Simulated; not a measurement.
Md V, 97 electrons, occupied as [Rn] 5f11. Calculated with a radial shooting solver on a logarithmic mesh with Libxc functionals: scalar-relativistic Kohn-Sham, r2SCAN, spin-unpolarised, spherical densities, finite nucleus; meta-GGA in the generalised Kohn-Sham scheme; Fermi nuclear charge, rms radius 5.89 fm (estimated from 0.836 A^(1/3) + 0.57 fm).

Unscreened Slater integrals over Kohn-Sham orbitals (hartree). Empty in this configuration: 6d.

\begin{tabular}{lr}
integral & value \\ \hline
F0(5f,5f) & 0.91182 \\
F2(5f,5f) & 0.45622 \\
F4(5f,5f) & 0.29945 \\
F6(5f,5f) & 0.22050 \\
F0(5f,6p) & 0.69646 \\
F2(5f,6p) & 0.29923 \\
G2(5f,6p) & 0.17939 \\
G4(5f,6p) & 0.13558 \\
F0(5f,6s) & 0.80458 \\
G3(5f,6s) & 0.23833 \\
F0(5f,5d) & 1.0391 \\
F2(5f,5d) & 0.50700 \\
F4(5f,5d) & 0.33147 \\
G1(5f,5d) & 0.61501 \\
G3(5f,5d) & 0.38203 \\
G5(5f,5d) & 0.27352 \\
F0(5f,6d) & 0.53690 \\
F2(5f,6d) & 0.17648 \\
F4(5f,6d) & 0.092896 \\
G1(5f,6d) & 0.084189 \\
G3(5f,6d) & 0.068430 \\
G5(5f,6d) & 0.053137 \\
F0(6p,6p) & 0.60803 \\
F2(6p,6p) & 0.33469 \\
F0(6p,6s) & 0.66308 \\
G1(6p,6s) & 0.40859 \\
F0(6p,5d) & 0.74046 \\
F2(6p,5d) & 0.24590 \\
G1(6p,5d) & 0.068803 \\
G3(6p,5d) & 0.066667 \\
F0(6p,6d) & 0.49900 \\
F2(6p,6d) & 0.24778 \\
G1(6p,6d) & 0.27689 \\
G3(6p,6d) & 0.17528 \\
F0(6s,6s) & 0.74575 \\
F0(6s,5d) & 0.87732 \\
G2(6s,5d) & 0.14941 \\
F0(6s,6d) & 0.52310 \\
G2(6s,6d) & 0.13832 \\
F0(5d,5d) & 1.2363 \\
F2(5d,5d) & 0.65380 \\
F4(5d,5d) & 0.44668 \\
F0(5d,6d) & 0.55641 \\
F2(5d,6d) & 0.12946 \\
F4(5d,6d) & 0.056117 \\
G0(5d,6d) & 0.023050 \\
G2(5d,6d) & 0.030002 \\
G4(5d,6d) & 0.025867 \\
F0(6d,6d) & 0.43902 \\
F2(6d,6d) & 0.23817 \\
F4(6d,6d) & 0.16081 \\
\end{tabular}

Derived for the open shells (J is the average intra-shell exchange parameter used in DFT+U). 5f: F4/F2 = 0.656, F6/F2 = 0.483, J = (286 F2 + 195 F4 + 250 F6)/6435 = 0.03792 hartree.

Timing: the calculation behind this took 0.14 s on one thread (processor not recorded).
